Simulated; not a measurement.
Polarisability of the rutherfordium ion Rf6+, [Rn] 5f12, at imaginary frequency. Calculated with a radial shooting solver on a logarithmic mesh with Libxc functionals: non-relativistic Kohn-Sham, LDA (Slater exchange, Perdew-Wang correlation), spin-polarised, spherical densities, point nucleus; open shells are filled with parallel spins first (spin-orbit coupling, left out, can overturn this in heavy ions); relativity is left out, which matters for an element this heavy. Response by self-consistent Sternheimer equations with the Hartree and adiabatic LDA kernel.

w (hartree)  alpha1(iw) (bohr^3)
0.00266                    3.531
0.0143                     3.531
0.0360                     3.530
0.0697                     3.526
0.118                      3.515
0.186                      3.492
0.280                      3.443
0.413                      3.347
0.605                      3.164
0.892                      2.837
1.35                       2.321
2.12                       1.650
3.59                      0.9712
6.94                      0.4269
17.5                      0.1058

Static values: alpha1 = 3.531 bohr^3 (0.5233 angstrom^3; uncoupled 6.667). C6 = 19.21, triple-dipole C9 = 47.64 atomic units. One-pole (London) frequency 4 C6 / (3 alpha1^2) = 2.054 hartree, against 3.632 for minus the highest occupied eigenvalue. The dipole shielding factor is 0.943, as the force sum rule N/Z = 0.942 demands.

Time and hardware: the run behind this took 3.2 s (wall time) on one thread (processor not recorded).
